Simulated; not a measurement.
Polarisability of the einsteinium ion Es+, [Rn] 5f11 7s1, at imaginary frequency. Calculated with a radial shooting solver on a logarithmic mesh with Libxc functionals: scalar-relativistic Kohn-Sham, LDA (Slater exchange, VWN5 correlation), spin-unpolarised, spherical densities, finite nucleus; Fermi nuclear charge, rms radius 5.85 fm (estimated from 0.836 A^(1/3) + 0.57 fm). Response by self-consistent Sternheimer equations with the Hartree and adiabatic LDA kernel, the relativistic mass of each level held fixed and spin-orbit coupling left out.

| w (hartree) | alpha1(iw) (bohr^3) |
|---|---|
| 0.00266 | 47.11 |
| 0.0143 | 46.86 |
| 0.0360 | 45.54 |
| 0.0697 | 41.81 |
| 0.118 | 34.98 |
| 0.186 | 26.46 |
| 0.280 | 18.77 |
| 0.413 | 13.15 |
| 0.605 | 9.350 |
| 0.892 | 6.632 |
| 1.35 | 4.480 |
| 2.12 | 2.726 |
| 3.59 | 1.400 |
| 6.94 | 0.5380 |
| 17.5 | 0.1199 |

Static values: alpha1 = 47.12 bohr^3 (6.983 angstrom^3; uncoupled 81.17). C6 = 412.3, triple-dipole C9 = 12740 atomic units. One-pole (London) frequency 4 C6 / (3 alpha1^2) = 0.248 hartree, against 0.358 for minus the highest occupied eigenvalue.

Cost: the run behind this took 2.2 s of wall time on one thread (processor not recorded).
